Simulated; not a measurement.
All-electron atom: Fm in [Rn] 5f12 7s1 7p1 (not the ground configuration). Calculated with a radial shooting solver on a logarithmic mesh with Libxc functionals: scalar-relativistic Kohn-Sham, r2SCAN, spin-polarised, spherical densities, finite nucleus; open shells are filled with parallel spins first (spin-orbit coupling, left out, can overturn this in heavy ions); meta-GGA in the generalised Kohn-Sham scheme; Fermi nuclear charge, rms radius 5.89 fm (estimated from 0.836 A^(1/3) + 0.57 fm).

X-ray form factor f0, the Fourier transform of the density (f0(0) = 100):

sin(theta)/lambda (1/angstrom)  f0 (electrons)
0.05                                    98.294
0.1                                     94.626
0.15                                    90.311
0.2                                     85.606
0.25                                    80.738
0.3                                     75.973
0.4                                     67.413
0.5                                     60.383
0.6                                     54.627
0.8                                     45.732
1                                       39.156
1.25                                    32.915
1.5                                     27.896
2                                       20.249

Run time: the run behind this took 0.36 s (wall time) on one thread (processor not recorded).
